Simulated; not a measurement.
Reactions of `[F][Sn]([F])([SiH3])[Cl]`.

Isolated molecules relaxed with PBE0-D4/def2-TZVP; ΔE leaves out vibrations. CBS: MP2 limit from def2 TZ/QZ plus the TZ coupled-cluster correction, frozen cores. This one scheme is used for every species. Double bonds are as drawn, so ΔE can hold a change between cis and trans. Functionals use def2-TZVPP. B3LYP here is the variant with VWN-RPA as its local correlation; programs differ in this. Elements past krypton have def2 core potentials. For Hf, Sn outer-core shells are correlated without core-valence functions, which leaves a few kJ/mol of doubt a bond. Each species was taken in one conformer, which may not be the lowest.

| reaction | r2SCAN-D4 (kcal/mol) | B3LYP-D4 (kcal/mol) | CCSD(T)/CBS(def2) (kcal/mol) |
| --- | --- | --- | --- |
| `[F][Sn]([F])([SiH3])[Cl]` + `CC(N)F` → `NC(F)[SiH3]` + `[CH3][Sn]([F])([F])[Cl]` | 11.0 | 10.8 | 9.8 |
| `[F][Sn]([F])([SiH3])[Cl]` + H–F → `[F][Sn]([F])([F])[Cl]` + SiH₄ | 2.9 | 4.3 | 4.1 |
| `[F][Sn]([F])([SiH3])[Cl]` + CH₄ → `[CH3][Sn]([F])([F])[SiH3]` + HCl | 25.9 | 25.7 | 24.0 |
| `[F][Sn]([F])([SiH3])[Cl]` + `CCNC` → `CCN[SiH3]` + `[CH3][Sn]([F])([F])[Cl]` | -16.7 | -16.4 | -18.7 |
| `[F][Sn]([F])([SiH3])[Cl]` + HCl → `[F][Sn]([F])([Cl])[Cl]` + SiH₄ | -5.8 | -5.1 | -6.0 |
| `[F][Sn]([F])([SiH3])[Cl]` + CH₄ → `[CH3][Sn]([F])([F])[Cl]` + SiH₄ | 11.9 | 12.1 | 9.9 |
| `[F][Sn]([F])([SiH3])[Cl]` + `OB(Cl)Cl` → `OB([SiH3])Cl` + `[F][Sn]([F])([Cl])[Cl]` | 17.3 | 17.3 | 15.8 |
| `[F][Sn]([F])([SiH3])[Cl]` + `O[SiH2]/C=C/[SiH3]` → `[OH][Sn]([F])([F])[SiH3]` + `[SiH3]/C=C\[SiH2]Cl` | 15.0 | 15.0 | 14.2 |
| `[F][Sn]([F])([SiH3])[Cl]` + H₂ → `[F][SnH]([SiH3])[Cl]` + H–F | 12.4 | 11.4 | 10.2 |
| `[F][Sn]([F])([SiH3])[Cl]` + `[OH][Hf]([F])([SH])[Cl]` → `[F][Sn]([SiH3])([Cl])[Cl]` + `[OH][Hf]([F])([F])[SH]` | -11.4 | -12.0 | -10.9 |

Largest T1 diagnostic: 0.016, for `[OH][Hf]([F])([F])[SH]`.

Wall times of runs on species here (2 to 13 atoms): PBE0-D4/def2-TZVPP single point (23 runs), 0.05 to 10 s each on 2 to 4 threads; r2SCAN-D4/def2-TZVPP single point (23 runs), 0.2 to 14 s each on 2 to 4 threads; PBE0-D4/def2-TZVP relaxation (23 runs), 0.15 s to 1.7 min each on 2 to 4 threads, plus one NVIDIA H100 GPU for 2 of the runs; PBE0-D4/def2-TZVP vibrational analysis (20 runs), 0.15 s to 5 min each on 2 to 4 threads. They ran on various AMD EPYC, Arm Neoverse and Intel Xeon processors (where recorded). Some hosts and some GPUs were shared, so the times are rough. The program was a development build.
